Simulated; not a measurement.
Reactions of C2H5BrSn (`C=[CH][SnH2][Br]`).

Gas-phase electronic energies from the program, PBE0-D4/def2-TZVP geometries. CBS: MP2 limit from def2 TZ/QZ plus the TZ coupled-cluster correction, frozen cores. This one scheme is used for every species. Functionals use def2-TZVPP. Elements past krypton have def2 core potentials. For Br, Sn outer-core shells are correlated without core-valence functions, which leaves a few kJ/mol of doubt a bond. Scalar relativity is left out up to krypton. One conformer a species, not always the lowest. Close contacts that the SMILES don't draw, and that count in the energies: Br···B 2.66 Å in `B[SiH](F)Br`.

```json
{"reaction": "`C=[CH][SnH2][Br]` + ethanol → `[OH][SnH2][Br]` + `C=CCC`", "HF/CBS(def2) (eV)": "-0.94", "MP2/CBS(def2) (eV)": "-0.97", "r2SCAN-D4 (eV)": "-0.96"}
{"reaction": "`C=[CH][SnH2][Br]` + `B[SiH](F)Br` → `[Br][SnH2][Br]` + `B[SiH](F)C=C`", "HF/CBS(def2) (eV)": "-0.60", "MP2/CBS(def2) (eV)": "-0.14", "r2SCAN-D4 (eV)": "-0.18"}
{"reaction": "`C=[CH][SnH2][Br]` + `N=O` → `C=CN=O` + `[Br][SnH3]`", "HF/CBS(def2) (eV)": "-0.21", "MP2/CBS(def2) (eV)": "0.00", "r2SCAN-D4 (eV)": "-0.31"}
{"reaction": "`C=[CH][SnH2][Br]` + `[NH2][AlH][Cl]` → `C=[CH][SnH3]` + `[NH2][Al]([Cl])[Br]`", "HF/CBS(def2) (eV)": "-0.43", "MP2/CBS(def2) (eV)": "-0.42", "r2SCAN-D4 (eV)": "-0.49"}
{"reaction": "`C=[CH][SnH2][Br]` + BH₃ → `[Br][SnH3]` + `BC=C`", "HF/CBS(def2) (eV)": "-0.52", "MP2/CBS(def2) (eV)": "-0.32", "r2SCAN-D4 (eV)": "-0.52"}
{"reaction": "`C=[CH][SnH2][Br]` + `FCCOCF` → `F[CH2][SnH2][Br]` + `C=CCOCF`", "HF/CBS(def2) (eV)": "0.33", "MP2/CBS(def2) (eV)": "0.34", "r2SCAN-D4 (eV)": "0.26"}
{"reaction": "`C=[CH][SnH2][Br]` + `C=C[Si](C)(N)O` → `C=[CH][SnH2][CH]=C` + `C[Si](N)(O)Br`", "HF/CBS(def2) (eV)": "0.32", "MP2/CBS(def2) (eV)": "0.16", "r2SCAN-D4 (eV)": "0.21"}
{"reaction": "`C=[CH][SnH2][Br]` + `[OH][SnH3]` → `C=C[O][SnH3]` + `[Br][SnH3]`", "HF/CBS(def2) (eV)": "0.27", "MP2/CBS(def2) (eV)": "0.53", "r2SCAN-D4 (eV)": "0.25"}
{"reaction": "`C=[CH][SnH2][Br]` + `CO[Si]C` → `C=[CH][SnH2][CH3]` + `CO[Si]Br`", "HF/CBS(def2) (eV)": "-0.16", "MP2/CBS(def2) (eV)": "-0.36", "r2SCAN-D4 (eV)": "-0.32"}
{"reaction": "`C=[CH][SnH2][Br]` + `[NH2][SnH2][F]` → `C=[CH][SnH2][F]` + `[NH2][SnH2][Br]`", "HF/CBS(def2) (eV)": "0.09", "MP2/CBS(def2) (eV)": "0.16", "r2SCAN-D4 (eV)": "0.14"}
```

Problem. Give the CCSD(T)/CBS values in the same order. (Estimate.)

Solution. The program gave: -0.92, -0.19, -0.03, -0.43, -0.37, 0.32, 0.20, 0.46, -0.31, 0.15 eV.

Largest T1 diagnostic: 0.015, for `C=CN=O`.

Wall-clock times of runs on species here (3 to 15 atoms): PBE0-D4/def2-TZVPP single point (29 runs), 0.35 to 16 s each on 2 to 4 threads, plus one NVIDIA H100 GPU for one of the runs; r2SCAN-D4/def2-TZVPP single point (29 runs), 0.66 to 17 s each on 2 to 4 threads, plus one NVIDIA H100 GPU for one of the runs; PBE0-D4/def2-TZVP relaxation (29 runs), 2 s to 2.2 min each on 2 to 4 threads, plus one NVIDIA H100 GPU for 2 of the runs; CCSD(T)/def2-TZVPP single point (29 runs), 0.85 s to 8.6 min each on 2 to 4 threads, plus one NVIDIA H100 GPU for 3 of the runs; PBE0-D4/def2-TZVP vibrational analysis (22 runs), 3.5 s to 2.7 min each on 2 to 4 threads. They ran on various AMD EPYC, Arm Neoverse and Intel Xeon processors (where recorded). Some hosts and some GPUs were shared with other jobs. The program was a development build.
